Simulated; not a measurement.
All-electron atom: the samarium ion Sm+ in [Kr] 4d10 4f6 5s1 5p6 6s1 5d1 (not the ground configuration). Calculated with a radial shooting solver on a logarithmic mesh with Libxc functionals: Dirac Kohn-Sham, exchange-only PBE, spin-unpolarised, spherical densities, point nucleus; open shells fill j = l - 1/2 first.

Normalised radial functions P(r) = r R(r) (large component), r in bohr:

```
   r/bohr * 4f5/2, o 6s1/2 (the largest magnitude, 1.02, reaches the edge; | marks zero, & curves that meet)
0.0008085                             &
0.0009413                             &
 0.001096                             &
 0.001276                             &
 0.001497                             &
 0.001743                             *o
 0.002029                             *o
 0.002362                             *o
  0.00275                             *o
 0.003201                             *o
 0.003727                             *o
 0.004338                             *o
 0.005091                             *o
 0.005927                             *o
   0.0069                             *o
 0.008032                             *o
 0.009351                             *o
  0.01089                             *o
  0.01267                             *o
  0.01475                             *o
  0.01731                             *o
  0.02016                             *o
  0.02346                             &
  0.02732                             &
   0.0318                             &
  0.03702                            o*
   0.0431                            o*
  0.05017                           o *
  0.05888                           o *
  0.06854                           o |*
   0.0798                           o |*
   0.0929                            o|*
   0.1081                             o *
   0.1259                             |o *
   0.1466                             | o *
   0.1706                             |  o  *
   0.2002                             |  o     *
   0.2331                             | o        *
   0.2714                             |o             *
   0.3159                            o|                 *
   0.3678                          o  |                    *
   0.4282                        o    |                       *
   0.4984                         o   |                         *
   0.5803                          o  |                          *
   0.6809                             o                          *
   0.7927                             |   o                    *
   0.9229                             |     o                *
    1.074                             |       o            *
    1.251                             |      o          *
    1.456                             |   o         *
    1.695                             o          *
    1.973                        o    |        *
    2.316                   o         |     *
    2.696               o             |   *
    3.138              o              |  *
    3.654              o              | *
    4.253               o             |*
    4.952                  o          |*
    5.765                     o       *
    6.711                        o    *
    7.875                          o  *
    9.168                            o*
    10.67                             &
    12.43                             &
```

4f5/2: eigenvalue -10.866 eV, 0 radial nodes, <r> = 0.968 bohr, 90 % of the charge inside 1.69 bohr. 6s1/2: eigenvalue -8.455 eV, 5 radial nodes at r = 0.0278, 0.110, 0.287, 0.668, 1.67 bohr, <r> = 3.84 bohr, 90 % of the charge inside 5.60 bohr.

Cost: the run behind this needed 0.26 s (wall time) on one thread of Arm Neoverse N1. The host was shared, so the time is rough.
